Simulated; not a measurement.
Molecular dynamics of CH$_{4}$NSb

Input file:

```yaml
crystal:
  periodic: [false, false, false]
  atoms:
    - { symbol: C, position_ang: [-0.811264, -0.431597, -0.647984] }
    - { symbol: "N", position_ang: [-0.490202, -0.300632, 0.586815] }
    - { symbol: Sb, position_ang: [1.452007, 0.151664, 1.3688] }
    - { symbol: H, position_ang: [-1.878348, -0.443048, -0.924787] }
    - { symbol: H, position_ang: [-0.084238, -0.543076, -1.472922] }
    - { symbol: H, position_ang: [-0.266971, 0.859399, 1.232971] }
    - { symbol: H, position_ang: [2.079013, 0.707291, -0.142895] }
basis:
  gaussian: { orbitals: def2-SVP }
hamiltonian:
  xc: r2scanh
md:
  timestep: 0.5
  n_steps: 200
  ensemble: nve
  temperature: 100.0
  initial_velocities: maxwell_boltzmann
  seed: 12042
```

Command:

```bash
$ dft run input.yaml --threads 2 --pin off --max-ram 3072MiB --backend cpu --events-out ev --progress --plain --runs-dir out
```

It starts at the highest image of a converged band, a first-order saddle point between two minima.

Output, in part (one step line in 3, the closing report, with atoms numbered from 0):

```
md step     0: t =     0.00 fs  T =   100.0 K  F+E_penalty+E_count = -9124.90084149 eV  E_kin = 0.064630 eV  conserved = -9124.83621149 eV  (26 SCF iters)
md step     3: t =     1.50 fs  T =    82.2 K  F+E_penalty+E_count = -9124.88925754 eV  E_kin = 0.053145 eV  conserved = -9124.83611285 eV  (31 SCF iters)
md step     6: t =     3.00 fs  T =    49.6 K  F+E_penalty+E_count = -9124.86797501 eV  E_kin = 0.032040 eV  conserved = -9124.83593549 eV  (25 SCF iters)
md step     9: t =     4.50 fs  T =    36.9 K  F+E_penalty+E_count = -9124.85977462 eV  E_kin = 0.023871 eV  conserved = -9124.83590404 eV  (24 SCF iters)
md step    12: t =     6.00 fs  T =    53.0 K  F+E_penalty+E_count = -9124.87018720 eV  E_kin = 0.034235 eV  conserved = -9124.83595237 eV  (30 SCF iters)
md step    15: t =     7.50 fs  T =    89.4 K  F+E_penalty+E_count = -9124.89375036 eV  E_kin = 0.057801 eV  conserved = -9124.83594963 eV  (31 SCF iters)
md step    18: t =     9.00 fs  T =   146.8 K  F+E_penalty+E_count = -9124.93073451 eV  E_kin = 0.094861 eV  conserved = -9124.83587376 eV  (27 SCF iters)
md step    21: t =    10.50 fs  T =   242.3 K  F+E_penalty+E_count = -9124.99228397 eV  E_kin = 0.156586 eV  conserved = -9124.83569775 eV  (31 SCF iters)
md step    24: t =    12.00 fs  T =   417.2 K  F+E_penalty+E_count = -9125.10508617 eV  E_kin = 0.269650 eV  conserved = -9124.83543577 eV  (31 SCF iters)
md step    27: t =    13.50 fs  T =   730.7 K  F+E_penalty+E_count = -9125.30769952 eV  E_kin = 0.472276 eV  conserved = -9124.83542342 eV  (29 SCF iters)
md step    30: t =    15.00 fs  T =  1195.6 K  F+E_penalty+E_count = -9125.60873511 eV  E_kin = 0.772730 eV  conserved = -9124.83600549 eV  (30 SCF iters)
md step    33: t =    16.50 fs  T =  1717.1 K  F+E_penalty+E_count = -9125.94654139 eV  E_kin = 1.109745 eV  conserved = -9124.83679636 eV  (29 SCF iters)
md step    36: t =    18.00 fs  T =  2152.2 K  F+E_penalty+E_count = -9126.22821013 eV  E_kin = 1.390949 eV  conserved = -9124.83726092 eV  (29 SCF iters)
md step    39: t =    19.50 fs  T =  2408.2 K  F+E_penalty+E_count = -9126.39379490 eV  E_kin = 1.556437 eV  conserved = -9124.83735752 eV  (29 SCF iters)
md step    42: t =    21.00 fs  T =  2467.4 K  F+E_penalty+E_count = -9126.43190132 eV  E_kin = 1.594705 eV  conserved = -9124.83719591 eV  (29 SCF iters)
md step    45: t =    22.50 fs  T =  2367.6 K  F+E_penalty+E_count = -9126.36708588 eV  E_kin = 1.530179 eV  conserved = -9124.83690665 eV  (29 SCF iters)
md step    48: t =    24.00 fs  T =  2171.7 K  F+E_penalty+E_count = -9126.24019052 eV  E_kin = 1.403566 eV  conserved = -9124.83662492 eV  (26 SCF iters)
md step    51: t =    25.50 fs  T =  1937.8 K  F+E_penalty+E_count = -9126.08886253 eV  E_kin = 1.252405 eV  conserved = -9124.83645732 eV  (26 SCF iters)
md step    54: t =    27.00 fs  T =  1700.8 K  F+E_penalty+E_count = -9125.93557132 eV  E_kin = 1.099234 eV  conserved = -9124.83633697 eV  (26 SCF iters)
md step    57: t =    28.50 fs  T =  1485.6 K  F+E_penalty+E_count = -9125.79634516 eV  E_kin = 0.960163 eV  conserved = -9124.83618201 eV  (27 SCF iters)
md step    60: t =    30.00 fs  T =  1320.7 K  F+E_penalty+E_count = -9125.68967873 eV  E_kin = 0.853558 eV  conserved = -9124.83612071 eV  (27 SCF iters)
md step    63: t =    31.50 fs  T =  1213.3 K  F+E_penalty+E_count = -9125.62044845 eV  E_kin = 0.784169 eV  conserved = -9124.83627934 eV  (27 SCF iters)
md step    66: t =    33.00 fs  T =  1125.7 K  F+E_penalty+E_count = -9125.56410836 eV  E_kin = 0.727555 eV  conserved = -9124.83655349 eV  (27 SCF iters)
md step    69: t =    34.50 fs  T =   998.3 K  F+E_penalty+E_count = -9125.48181928 eV  E_kin = 0.645172 eV  conserved = -9124.83664692 eV  (26 SCF iters)
md step    72: t =    36.00 fs  T =   812.7 K  F+E_penalty+E_count = -9125.36153814 eV  E_kin = 0.525219 eV  conserved = -9124.83631870 eV  (26 SCF iters)
md step    75: t =    37.50 fs  T =   639.6 K  F+E_penalty+E_count = -9125.24914335 eV  E_kin = 0.413402 eV  conserved = -9124.83574150 eV  (26 SCF iters)
md step    78: t =    39.00 fs  T =   595.0 K  F+E_penalty+E_count = -9125.22018268 eV  E_kin = 0.384558 eV  conserved = -9124.83562507 eV  (27 SCF iters)
md step    81: t =    40.50 fs  T =   702.6 K  F+E_penalty+E_count = -9125.29029920 eV  E_kin = 0.454112 eV  conserved = -9124.83618764 eV  (26 SCF iters)
md step    84: t =    42.00 fs  T =   853.4 K  F+E_penalty+E_count = -9125.38827638 eV  E_kin = 0.551552 eV  conserved = -9124.83672450 eV  (26 SCF iters)
md step    87: t =    43.50 fs  T =   931.7 K  F+E_penalty+E_count = -9125.43896460 eV  E_kin = 0.602167 eV  conserved = -9124.83679722 eV  (26 SCF iters)
md step    90: t =    45.00 fs  T =   911.4 K  F+E_penalty+E_count = -9125.42555767 eV  E_kin = 0.589052 eV  conserved = -9124.83650545 eV  (28 SCF iters)
md step    93: t =    46.50 fs  T =   846.6 K  F+E_penalty+E_count = -9125.38327909 eV  E_kin = 0.547162 eV  conserved = -9124.83611664 eV  (27 SCF iters)
md step    96: t =    48.00 fs  T =   816.4 K  F+E_penalty+E_count = -9125.36356753 eV  E_kin = 0.527670 eV  conserved = -9124.83589762 eV  (27 SCF iters)
md step    99: t =    49.50 fs  T =   869.4 K  F+E_penalty+E_count = -9125.39778806 eV  E_kin = 0.561882 eV  conserved = -9124.83590571 eV  (28 SCF iters)
md step   102: t =    51.00 fs  T =  1006.6 K  F+E_penalty+E_count = -9125.48659252 eV  E_kin = 0.650534 eV  conserved = -9124.83605887 eV  (27 SCF iters)
md step   105: t =    52.50 fs  T =  1195.3 K  F+E_penalty+E_count = -9125.60883959 eV  E_kin = 0.772529 eV  conserved = -9124.83631039 eV  (26 SCF iters)
md step   108: t =    54.00 fs  T =  1382.4 K  F+E_penalty+E_count = -9125.72999197 eV  E_kin = 0.893448 eV  conserved = -9124.83654418 eV  (26 SCF iters)
md step   111: t =    55.50 fs  T =  1519.7 K  F+E_penalty+E_count = -9125.81874718 eV  E_kin = 0.982213 eV  conserved = -9124.83653457 eV  (26 SCF iters)
md step   114: t =    57.00 fs  T =  1605.3 K  F+E_penalty+E_count = -9125.87378524 eV  E_kin = 1.037515 eV  conserved = -9124.83627064 eV  (29 SCF iters)
md step   117: t =    58.50 fs  T =  1680.9 K  F+E_penalty+E_count = -9125.92256369 eV  E_kin = 1.086391 eV  conserved = -9124.83617249 eV  (29 SCF iters)
md step   120: t =    60.00 fs  T =  1760.6 K  F+E_penalty+E_count = -9125.97431845 eV  E_kin = 1.137860 eV  conserved = -9124.83645855 eV  (27 SCF iters)
md step   123: t =    61.50 fs  T =  1798.9 K  F+E_penalty+E_count = -9125.99936299 eV  E_kin = 1.162648 eV  conserved = -9124.83671504 eV  (29 SCF iters)
md step   126: t =    63.00 fs  T =  1762.1 K  F+E_penalty+E_count = -9125.97549307 eV  E_kin = 1.138835 eV  conserved = -9124.83665833 eV  (30 SCF iters)
md step   129: t =    64.50 fs  T =  1676.7 K  F+E_penalty+E_count = -9125.92011924 eV  E_kin = 1.083659 eV  conserved = -9124.83645996 eV  (29 SCF iters)
md step   132: t =    66.00 fs  T =  1597.0 K  F+E_penalty+E_count = -9125.86847160 eV  E_kin = 1.032145 eV  conserved = -9124.83632690 eV  (30 SCF iters)
md step   135: t =    67.50 fs  T =  1559.8 K  F+E_penalty+E_count = -9125.84440822 eV  E_kin = 1.008103 eV  conserved = -9124.83630527 eV  (30 SCF iters)
md step   138: t =    69.00 fs  T =  1571.2 K  F+E_penalty+E_count = -9125.85186953 eV  E_kin = 1.015473 eV  conserved = -9124.83639680 eV  (30 SCF iters)
md step   141: t =    70.50 fs  T =  1608.2 K  F+E_penalty+E_count = -9125.87596853 eV  E_kin = 1.039352 eV  conserved = -9124.83661678 eV  (29 SCF iters)
md step   144: t =    72.00 fs  T =  1625.0 K  F+E_penalty+E_count = -9125.88705619 eV  E_kin = 1.050253 eV  conserved = -9124.83680295 eV  (29 SCF iters)
md step   147: t =    73.50 fs  T =  1593.5 K  F+E_penalty+E_count = -9125.86645270 eV  E_kin = 1.029856 eV  conserved = -9124.83659678 eV  (29 SCF iters)
md step   150: t =    75.00 fs  T =  1558.3 K  F+E_penalty+E_count = -9125.84340088 eV  E_kin = 1.007147 eV  conserved = -9124.83625363 eV  (29 SCF iters)
md step   153: t =    76.50 fs  T =  1573.9 K  F+E_penalty+E_count = -9125.85376545 eV  E_kin = 1.017196 eV  conserved = -9124.83656922 eV  (29 SCF iters)
md step   156: t =    78.00 fs  T =  1571.6 K  F+E_penalty+E_count = -9125.85280459 eV  E_kin = 1.015721 eV  conserved = -9124.83708341 eV  (29 SCF iters)
md step   159: t =    79.50 fs  T =  1441.4 K  F+E_penalty+E_count = -9125.76852269 eV  E_kin = 0.931565 eV  conserved = -9124.83695769 eV  (27 SCF iters)
md step   162: t =    81.00 fs  T =  1187.7 K  F+E_penalty+E_count = -9125.60399281 eV  E_kin = 0.767612 eV  conserved = -9124.83638044 eV  (29 SCF iters)
md step   165: t =    82.50 fs  T =   912.4 K  F+E_penalty+E_count = -9125.42552487 eV  E_kin = 0.589670 eV  conserved = -9124.83585531 eV  (30 SCF iters)
md step   168: t =    84.00 fs  T =   717.4 K  F+E_penalty+E_count = -9125.29934218 eV  E_kin = 0.463676 eV  conserved = -9124.83566588 eV  (30 SCF iters)
md step   171: t =    85.50 fs  T =   641.7 K  F+E_penalty+E_count = -9125.25055387 eV  E_kin = 0.414747 eV  conserved = -9124.83580721 eV  (31 SCF iters)
md step   174: t =    87.00 fs  T =   656.2 K  F+E_penalty+E_count = -9125.26022687 eV  E_kin = 0.424126 eV  conserved = -9124.83610125 eV  (27 SCF iters)
md step   177: t =    88.50 fs  T =   697.1 K  F+E_penalty+E_count = -9125.28696780 eV  E_kin = 0.450553 eV  conserved = -9124.83641484 eV  (26 SCF iters)
md step   180: t =    90.00 fs  T =   697.5 K  F+E_penalty+E_count = -9125.28737022 eV  E_kin = 0.450766 eV  conserved = -9124.83660412 eV  (26 SCF iters)
md step   183: t =    91.50 fs  T =   622.5 K  F+E_penalty+E_count = -9125.23872278 eV  E_kin = 0.402309 eV  conserved = -9124.83641413 eV  (27 SCF iters)
md step   186: t =    93.00 fs  T =   516.9 K  F+E_penalty+E_count = -9125.16993578 eV  E_kin = 0.334073 eV  conserved = -9124.83586319 eV  (27 SCF iters)
md step   189: t =    94.50 fs  T =   488.5 K  F+E_penalty+E_count = -9125.15133572 eV  E_kin = 0.315690 eV  conserved = -9124.83564539 eV  (27 SCF iters)
md step   192: t =    96.00 fs  T =   577.2 K  F+E_penalty+E_count = -9125.20912569 eV  E_kin = 0.373026 eV  conserved = -9124.83609944 eV  (27 SCF iters)
md step   195: t =    97.50 fs  T =   697.1 K  F+E_penalty+E_count = -9125.28703440 eV  E_kin = 0.450519 eV  conserved = -9124.83651566 eV  (26 SCF iters)
md step   198: t =    99.00 fs  T =   761.1 K  F+E_penalty+E_count = -9125.32835952 eV  E_kin = 0.491895 eV  conserved = -9124.83646435 eV  (27 SCF iters)
md step   200: t =   100.00 fs  T =   770.7 K  F+E_penalty+E_count = -9125.33441405 eV  E_kin = 0.498123 eV  conserved = -9124.83629103 eV  (26 SCF iters)
Total energy: -9125.33442254 eV, -335.3498546544 hartree
Atom 0 at    -0.807889    -0.360049    -0.581232 Å, force    -0.465745    -0.248409    -1.208318 eV/Å
Atom 1 at    -0.275832    -0.556099     0.525451 Å, force     0.576267     0.636656     0.412726 eV/Å
Atom 2 at     1.413477     0.164367     1.368199 Å, force     0.832847     0.348827    -0.198969 eV/Å
Atom 3 at    -1.580819     0.415850    -0.815881 Å, force     0.072573     0.017768     0.137738 eV/Å
Atom 4 at    -0.522280    -0.981994    -1.484558 Å, force    -0.411250     0.050261     0.309315 eV/Å
Atom 5 at     1.491763     1.991793     1.385019 Å, force    -0.613445    -0.699666    -0.104374 eV/Å
Atom 6 at     2.095894     0.317846    -0.262266 Å, force     0.008753    -0.105437     0.651883 eV/Å
Dipole moment:     0.019215     0.047951    -0.126208 e Å
```

The run went to its last step. The conserved energy stayed within 0.17 meV per atom of its start (net change -0.011 meV per atom), so the integration is sound. The kinetic energy rose, since the run started high on the potential surface and went downhill. A run of 0.1 ps of so small a system gives no equilibrium averages. The orbitals stay closed-shell, which can raise the energy where a bond breaks towards radicals; this wasn't checked here.

Between its relaxed ends the band would form N2–H6 and break Sb3–H6. These pairs go: N2–H6 1.35 → 3.22 Å, Sb3–H6 1.86 → 1.83 Å. In the last frame they stand as before the step (other bonds may differ from the relaxed reactants and products). It ends as one piece, CH4NSb. Pairs count as bonded within 1.25 times the sum of covalent radii (0.12 Å more for H–H).

Last frame:

```xyz
7
Properties=species:S:1:pos:R:3
C -0.808 -0.360 -0.581
N -0.276 -0.556 0.525
Sb 1.413 0.164 1.368
H -1.581 0.416 -0.816
H -0.522 -0.982 -1.485
H 1.492 1.992 1.385
H 2.096 0.318 -0.262
```

The run took 7.4 min on 2 threads of Arm Neoverse V2, on a shared host, peak memory 0.19 GiB.
